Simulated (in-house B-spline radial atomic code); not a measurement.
Ionisation energies along the 42-electron series, configuration 1s2 2s2 2p6 3s2 3p6 3d10 4s2 4p6 4d3/2(4) 4d5/2(2), as differences of self-consistent energies. Dirac energy differences include first-order Breit, QED and recoil terms. NIST's values go from ground level to ground level; the uncertainty of those that are theory runs from under 0.1 % in few-electron ions to several per cent in heavy many-electron ones. Computed with a B-spline radial code for spherical atoms: Dirac-Hartree-Fock, jj configuration that fills j = l - 1/2 first, finite nuclei.

For ions that NIST doesn't list, the configuration is carried over from the isoelectronic series.

A number in brackets counts the electrons of a j subshell.

| ion | configuration after | ionisation energy (eV) | IE/(q+1)² (eV) | -ε less Coulomb ΔSCF (eV) | Breit and QED recoil part (eV) | tabulated value (eV) | tabulated kind | computed minus tabulated (eV) |
| --- | --- | --- | --- | --- | --- | --- | --- | --- |
| Cf56+ | [Kr] 4d3/2(4) 4d5/2(1) | 3500.8 | 1.0775 | 1.2904 | -2.1826 | 3503 | tabulated theory | -2 |
| Es57+ | [Kr] 4d3/2(4) 4d5/2(1) | 3612.9 | 1.074 | 1.2915 | -2.2937 | 3616 | tabulated theory | -3 |
| Fm58+ | [Kr] 4d3/2(4) 4d5/2(1) | 3726.8 | 1.0706 | 1.2926 | -2.4083 | 3730 | tabulated theory | -3 |
| Md59+ | [Kr] 4d3/2(4) 4d5/2(1) | 3842.4 | 1.0673 | 1.2936 | -2.5266 | 3845 | tabulated theory | -3 |
| No60+ | [Kr] 4d3/2(4) 4d5/2(1) | 3959.8 | 1.0642 | 1.2945 | -2.6486 | 3962 | tabulated theory | -2 |
| Lr61+ | [Kr] 4d3/2(4) 4d5/2(1) | 4078.9 | 1.0611 | 1.2954 | -2.7743 | 4082 | tabulated theory | -3 |
| Rf62+ | [Kr] 4d3/2(4) 4d5/2(1) | 4199.8 | 1.0581 | 1.2963 | -2.9038 | 4203 | tabulated theory | -3 |
| Db63+ | [Kr] 4d3/2(4) 4d5/2(1) | 4322.4 | 1.0553 | 1.297 | -3.0373 | 4326 | tabulated theory | -4 |
| Sg64+ | [Kr] 4d3/2(4) 4d5/2(1) | 4446.7 | 1.0525 | 1.2977 | -3.1746 | 4450 | tabulated theory | -3 |
| Bh65+ | [Kr] 4d3/2(4) 4d5/2(1) | 4572.8 | 1.0498 | 1.2984 | -3.316 | 4580 | tabulated theory | -7 |
| Hs66+ | [Kr] 4d3/2(4) 4d5/2(1) | 4700.7 | 1.0471 | 1.299 | -3.4614 | 4700 | tabulated theory | 1 |
| Mt67+ | [Kr] 4d3/2(4) 4d5/2(1) | ? | ? | ? | ? | ? | tabulated theory | ? |
| Ds68+ | [Kr] 4d3/2(4) 4d5/2(1) | 4961.6 | 1.0421 | 1.3 | -3.7648 | 4960 | tabulated theory | 2 |
| Rg69+ | [Kr] 4d3/2(4) 4d5/2(1) | ? | ? | ? | ? | - | - | - |
| Cn70+ | [Kr] 4d3/2(4) 4d5/2(1) | 5229.5 | 1.0374 | 1.3007 | -4.0847 | - | - | - |
| Fl72+ | [Kr] 4d3/2(4) 4d5/2(1) | ? | ? | ? | ? | - | - | - |
| Mc73+ | [Kr] 4d3/2(4) 4d5/2(1) | 5644.6 | 1.0308 | 1.3013 | -4.5958 | - | - | - |
| Lv74+ | [Kr] 4d3/2(4) 4d5/2(1) | 5786.5 | 1.0287 | 1.3013 | -4.7746 | - | - | - |
| Ts75+ | [Kr] 4d3/2(4) 4d5/2(1) | 5930.1 | 1.0267 | 1.3013 | -4.9576 | - | - | - |
| Og76+ | [Kr] 4d3/2(4) 4d5/2(1) | 6075.4 | 1.0247 | 1.3012 | -5.145 | - | - | - |

(1) Fill in the row of Mt67+.

(2) Fill in the row of Rg69+.

(3) Fill in the row of Fl72+.

Results:

(1) ionisation energy (eV): 4830.2; IE/(q+1)² (eV): 1.0446; -ε less Coulomb ΔSCF (eV): 1.2995; Breit and QED recoil part (eV): -3.611; tabulated value (eV): 4830; computed minus tabulated (eV): 0.

(2) ionisation energy (eV): 5094.7; IE/(q+1)² (eV): 1.0397; -ε less Coulomb ΔSCF (eV): 1.3003; Breit and QED recoil part (eV): -3.9227.

(3) ionisation energy (eV): 5504.5; IE/(q+1)² (eV): 1.0329; -ε less Coulomb ΔSCF (eV): 1.3011; Breit and QED recoil part (eV): -4.4213.

Cost: 40 timed runs behind this took 0.33 to 1.1 s of wall time each (median 0.54 s), on one thread (processor not recorded).
